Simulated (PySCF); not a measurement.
Cu(hfac)(C2H4), C₇H₅CuF₆O₂ (singlet state).
Bonds: Cu1–O2, Cu1–O14, Cu1–C16, Cu1–C17, O2–C3, C3–C4, C3–C8, C4–F5, C4–F6, C4–F7, C8–C9, C9–C10, C9–O14, C10–F11, C10–F12, C10–F13, C16–C17. Hydrogens: H15 on C8; H18, H19 on C16; H20, H21 on C17.

Theory: PBE0-D3(BJ)/def2-SVP geometry optimisation, gas phase (PySCF).

(1) List the bond lengths, angles and torsions at this level.

Answers

(1) 
```tsv
bond	length (Å)
Cu1–O2, Cu1–O14	1.958
Cu1–C16, Cu1–C17	2.014
O2–C3, C9–O14	1.251
C3–C4, C9–C10	1.538
C3–C8, C8–C9	1.401
C4–F5, C10–F11	1.325
C4–F6 and 3 like bonds	1.334
C8–H15	1.088
C16–C17	1.380
C16–H18 and 3 like bonds	1.095
```

Bonds in one row agree within 0.01 Å and their mean is given. A selection of angles:
```tsv
angle	degrees
O2–Cu1–O14	94.8
O2–Cu1–C16	112.8
O2–Cu1–C17	152.9
O14–Cu1–C16	152.3
O14–Cu1–C17	112.3
C16–Cu1–C17	40.1
Cu1–O2–C3	122.8
O2–C3–C4	113.2
O2–C3–C8	128.5
C4–C3–C8	118.2
C3–C4–F5	110.3
C3–C4–F7	112.8
F5–C4–F6	108.2
C3–C8–C9	122.6
C8–C9–C10	116.1
C8–C9–O14	128.5
C10–C9–O14	115.4
C9–C10–F11	111.4
Cu1–C16–C17	70.0
```

Torsions: O14–Cu1–O2–C3 -3° (synperiplanar); O2–Cu1–O14–C9 2° (synperiplanar); O2–Cu1–C16–C17 180° (antiperiplanar); O2–Cu1–C17–C16 1° (synperiplanar); Cu1–O2–C3–C4 179° (antiperiplanar); O2–C3–C4–F5 49° (synclinal); O2–C3–C8–C9 2° (synperiplanar); C3–C8–C9–C10 176° (antiperiplanar); C8–C9–C10–F11 170° (antiperiplanar); C8–C9–O14–Cu1 0° (synperiplanar). The mirror-image conformer, all signs reversed, is as good.

The C–C distances run from 1.380 Å (C16–C17) to 1.540 Å (C9–C10), a spread of 0.160 Å. Cu1 (copper bonded to 2 C and 2 O) has angles from 40.1° to 152.9°. Of the pairs four or more bonds apart, F7···H15 is among the closest relative to their van der Waals radii: 2.33 Å, 87 % of the sum of Bondi's values.

Point group: C1 (no symmetry element, even within 0.4 Å). Whether it is a minimum is left open (no frequencies).

The run took 14 min wall, 32 min CPU on Intel Xeon 6975P-C, 2 threads, no GPU (shared host), and the process peaked at 2.3 GiB of memory. This is the geometry optimisation.
